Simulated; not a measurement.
## Molecular dynamics of Si$_{16}$H$_{6}$S

Input file:

```yaml
accuracy: low
crystal:
  lattice:
    - [7.67918, 0.0, 0.0]
    - [3.83959, 6.650365, 0.0]
    - [0.0, 0.0, 18.418765]
  atoms:
    - { symbol: H, position: [0.1666667, 0.1666667, 0.0542925] }
    - { symbol: H, position: [0.6666667, 0.1666667, 0.0542925] }
    - { symbol: H, position: [0.1666667, 0.6666667, 0.0542925] }
    - { symbol: H, position: [0.6666667, 0.6666667, 0.0542925] }
    - { symbol: Si, position: [0.1666667, 0.1666667, 0.1357311] }
    - { symbol: Si, position: [0.6666667, 0.1666667, 0.1357311] }
    - { symbol: Si, position: [0.1666667, 0.6666667, 0.1357311] }
    - { symbol: Si, position: [0.6666667, 0.6666667, 0.1357311] }
    - { symbol: Si, position: [-0.1666667, 0.3333333, 0.178283] }
    - { symbol: Si, position: [0.3333333, 0.3333333, 0.178283] }
    - { symbol: Si, position: [-0.1666667, 0.8333333, 0.178283] }
    - { symbol: Si, position: [0.3333333, 0.8333333, 0.178283] }
    - { symbol: Si, position: [-0.1666667, 0.3333333, 0.3059386] }
    - { symbol: Si, position: [0.3333333, 0.3333333, 0.3059386] }
    - { symbol: Si, position: [-0.1666667, 0.8333333, 0.3059386] }
    - { symbol: Si, position: [0.3333333, 0.8333333, 0.3059386] }
    - { symbol: Si, position: [0.0, 0.0, 0.3484905] }
    - { symbol: Si, position: [0.5, 0.0, 0.3484905] }
    - { symbol: Si, position: [0.0, 0.5, 0.3484905] }
    - { symbol: Si, position: [0.5, 0.5, 0.3484905] }
    - { symbol: S, position: [0.3248344, 0.3277601, 0.5312281] }
    - { symbol: H, position: [0.1259253, 0.4314387, 0.5420865] }
    - { symbol: H, position: [0.3348412, 0.1506626, 0.5420865] }
basis:
  ecutwfc: 420.0
kpoints:
  mp_grid: { grid: [2, 2, 1] }
hamiltonian:
  xc: lda
  pseudopotentials: { kind: paw, paw: { folder: soft_1 } }
scf:
  occupations: { method: fermi_dirac, width: 0.05 }
  lower_state_search: "off"
  max_iter: 97
md:
  timestep: 0.5
  n_steps: 200
  ensemble: nve
  initial_velocities: zero
  seed: 99549
  initial_site_velocities:
    - { site: 20, velocity: [0.009674, 0.0, -0.011529] }
    - { site: 21, velocity: [0.009674, 0.0, -0.011529] }
    - { site: 22, velocity: [0.009674, 0.0, -0.011529] }
  constraints: [{ sites: [0, 1, 2, 3, 4, 5, 6, 7] }]
```

Command:

```bash
$ dft run input.yaml --threads 1 --pin off --max-ram 3072MiB --backend cpu --events-out ev --progress --plain --runs-dir out
```

It starts from an unrelaxed structure (largest force component 0.73 eV/Å).

Output, in part (step lines):

```
md step     0: t =     0.00 fs  T =   206.3 K  F+E_penalty+E_count = -10693.82993771 eV  E_kin = 0.399976 eV  conserved = -10693.42996218 eV  (16 SCF iters)
md step     1: t =     0.50 fs  T =   207.3 K  F+E_penalty+E_count = -10693.83188077 eV  E_kin = 0.401912 eV  conserved = -10693.42996848 eV  (7 SCF iters)
md step     2: t =     1.00 fs  T =   208.8 K  F+E_penalty+E_count = -10693.83484129 eV  E_kin = 0.404856 eV  conserved = -10693.42998545 eV  (7 SCF iters)
md step     3: t =     1.50 fs  T =   210.7 K  F+E_penalty+E_count = -10693.83855121 eV  E_kin = 0.408543 eV  conserved = -10693.43000862 eV  (7 SCF iters)
md step     4: t =     2.00 fs  T =   212.8 K  F+E_penalty+E_count = -10693.84264407 eV  E_kin = 0.412612 eV  conserved = -10693.43003191 eV  (7 SCF iters)
md step     5: t =     2.50 fs  T =   214.9 K  F+E_penalty+E_count = -10693.84675010 eV  E_kin = 0.416701 eV  conserved = -10693.43004956 eV  (2 SCF iters)
md step     6: t =     3.00 fs  T =   216.9 K  F+E_penalty+E_count = -10693.85058680 eV  E_kin = 0.420529 eV  conserved = -10693.43005763 eV  (2 SCF iters)
md step     7: t =     3.50 fs  T =   218.7 K  F+E_penalty+E_count = -10693.85402152 eV  E_kin = 0.423967 eV  conserved = -10693.43005483 eV  (3 SCF iters)
[... lines left out ...]
md step   200: t =   100.00 fs  T =   486.8 K  F+E_penalty+E_count = -10694.37393382 eV  E_kin = 0.943823 eV  conserved = -10693.43011046 eV  (8 SCF iters)
```

The steps, from the saved trajectory:

```
time (fs)  T (K)  potential energy less start (eV)  conserved less start (meV/atom)
        0    206                             0.000                             0.00
        3    217                            -0.021                             0.00
        6    227                            -0.041                             0.00
        9    247                            -0.080                             0.00
       12    265                            -0.114                             0.00
       15    288                            -0.158                             0.00
       18    306                            -0.193                             0.00
       21    323                            -0.227                             0.00
       24    335                            -0.249                             0.00
       27    341                            -0.262                             0.00
       30    346                            -0.270                             0.00
       33    347                            -0.272                             0.00
       36    351                            -0.280                             0.00
       39    351                            -0.281                             0.00
       42    358                            -0.294                             0.00
       45    362                            -0.303                             0.00
       48    377                            -0.331                             0.00
       51    389                            -0.354                             0.00
       54    406                            -0.388                             0.00
       57    418                            -0.410                             0.00
       60    429                            -0.432                             0.00
       63    434                            -0.442                             0.00
       66    429                            -0.433                            -0.01
       69    414                            -0.403                             0.00
       72    395                            -0.366                             0.00
       75    382                            -0.341                             0.00
       78    381                            -0.339                             0.00
       81    393                            -0.363                             0.00
       84    420                            -0.415                             0.00
       87    455                            -0.483                            -0.01
       90    483                            -0.536                            -0.01
       93    501                            -0.571                            -0.01
       96    501                            -0.572                            -0.01
       99    493                            -0.556                            -0.01
```

The run went to its last step. The conserved energy stayed within 0.0079 meV per atom of its start (net change -0.0064 meV per atom), so the integration is sound. A run of 0.1 ps of so small a system gives no equilibrium averages. Limits of this set-up: coarse k mesh, thin slab, slab without dipole correction, no dispersion correction for a molecule that may bind weakly, PAW files made for another functional, a typed lattice constant that wasn't relaxed here, low accuracy level.

Mean squared displacements from the first frame to the last: H 0.91 Å², Si 0.04 Å², S 2.57 Å².

Last frame:

```xyz
23
Lattice="7.6792 0.0000 0.0000 3.8396 6.6504 0.0000 0.0000 0.0000 18.4188" Properties=species:S:1:pos:R:3
H 1.920 1.108 1.000
H 5.759 1.108 1.000
H 3.840 4.434 1.000
H 7.679 4.434 1.000
Si 1.920 1.108 2.500
Si 5.759 1.108 2.500
Si 3.840 4.434 2.500
Si 7.679 4.434 2.500
Si -0.014 2.210 3.174
Si 3.849 2.216 3.118
Si 1.916 5.555 3.157
Si 5.761 5.537 3.164
Si 0.052 2.226 5.505
Si 3.791 2.221 5.396
Si 1.924 5.507 5.484
Si 5.761 5.567 5.518
Si -0.023 0.007 6.068
Si 3.867 0.024 6.072
Si 1.948 3.327 6.284
Si 5.746 3.299 5.952
S 4.717 2.174 8.505
H 3.442 2.698 8.294
H 4.124 1.065 9.019
```

Time of the run: 18 min on 1 thread of AMD EPYC 7R43 64-Core Processor (Zen 3), with other jobs on the host, peak memory 1 GiB.
